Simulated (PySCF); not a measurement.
**Radial density of Cf(2+) (californium, charge +2)**

r2SCAN, [Rn] 5f10, one real determinant. Calculation: PySCF 2.14, in cc-pVTZ-X2C (11s10p8d6f3g1h, 161 functions); scalar relativity by spin-free X2C-1e.

```json
{"r (bohr)": "0.0109", "4πr²ρ (e/bohr)": "136.8", "4πr²(ρα − ρβ)": "0.0000"}
{"r (bohr)": "0.0184", "4πr²ρ (e/bohr)": "130.2", "4πr²(ρα − ρβ)": "-0.0001"}
{"r (bohr)": "0.0310", "4πr²ρ (e/bohr)": "186.7", "4πr²(ρα − ρβ)": "-0.0011"}
{"r (bohr)": "0.0521", "4πr²ρ (e/bohr)": "172.6", "4πr²(ρα − ρβ)": "0.0016"}
{"r (bohr)": "0.0876", "4πr²ρ (e/bohr)": "174.0", "4πr²(ρα − ρβ)": "0.1083"}
{"r (bohr)": "0.147", "4πr²ρ (e/bohr)": "150.6", "4πr²(ρα − ρβ)": "0.7005"}
{"r (bohr)": "0.248", "4πr²ρ (e/bohr)": "139.7", "4πr²(ρα − ρβ)": "0.9231"}
{"r (bohr)": "0.417", "4πr²ρ (e/bohr)": "66.57", "4πr²(ρα − ρβ)": "0.0618"}
{"r (bohr)": "0.701", "4πr²ρ (e/bohr)": "44.57", "4πr²(ρα − ρβ)": "3.3945"}
{"r (bohr)": "1.18", "4πr²ρ (e/bohr)": "18.44", "4πr²(ρα − ρβ)": "3.1707"}
{"r (bohr)": "1.98", "4πr²ρ (e/bohr)": "5.160", "4πr²(ρα − ρβ)": "0.5705"}
{"r (bohr)": "3.34", "4πr²ρ (e/bohr)": "0.2527", "4πr²(ρα − ρβ)": "0.0211"}
{"r (bohr)": "5.61", "4πr²ρ (e/bohr)": "0.001937", "4πr²(ρα − ρβ)": "0.0003"}
```

Densities and radii are taken from the X2C orbitals without a picture-change correction, which distorts them close to the nucleus.

⟨L²⟩ = 34.02 against 42 for a pure I term, so this real determinant mixes terms. Spin-orbit coupling, absent here, splits the open shell strongly.

Time and hardware: the PySCF run behind this took 13 s on 2 threads of Arm Neoverse V2. The host was shared with other jobs. Work shared with other runs, such as the integrals, isn't counted.
